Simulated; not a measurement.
Effect of the nuclear size on neutral darmstadtium, [Rn] 5f14 6d9 7s1. Method: Dirac Kohn-Sham, exchange-only LDA, spin-unpolarised, spherical densities, finite nucleus; open shells fill j = l - 1/2 first; Fermi nuclear charge, rms radius 6.05 fm; computed with a radial shooting solver on a logarithmic mesh with Libxc functionals. The rms radius is varied about that value; shifts are against it.

rms radius (fm)  total energy shift (eV)  density at nucleus (e/bohr^3)  1s1/2 shift (meV)  2s1/2 shift (meV)  6s1/2 shift (meV)  6p1/2 shift (meV)  7s1/2 shift (meV)  6d5/2 shift (meV)  7p1/2 (empty) shift (meV)
5.0596                              -676                      3.401e+07            -243000             -50600               -244              -32.5              -24.5               4.43                     -0.726
5.6588                              -270                      3.081e+07             -97000             -20200              -97.1              -13.0              -9.75               1.77                     -0.291
6.0522                                 0                      2.903e+07              0.000              0.000              0.000              0.000              0.000              0.000                      0.000
6.4637                               284                      2.739e+07             102000              21300                102               13.7               10.3              -1.86                      0.309
6.7906                               512                      2.622e+07             184000              38200                184               24.8               18.4              -3.36                      0.557

Slopes of the eigenvalues against <r^2> in GHz/fm^2, as finite differences over the two radii next to the reference (eigenvalue slopes, not the field-shift constants of lines): 1s1/2 4940000, 2s1/2 1030000, 6s1/2 4940, 6p1/2 663, 7s1/2 496, 6d5/2 -90.0, 7p1/2 (empty) 14.9.

Cost: 5 timed runs behind this needed 0.21 s of wall time each, on one thread (processor not recorded).
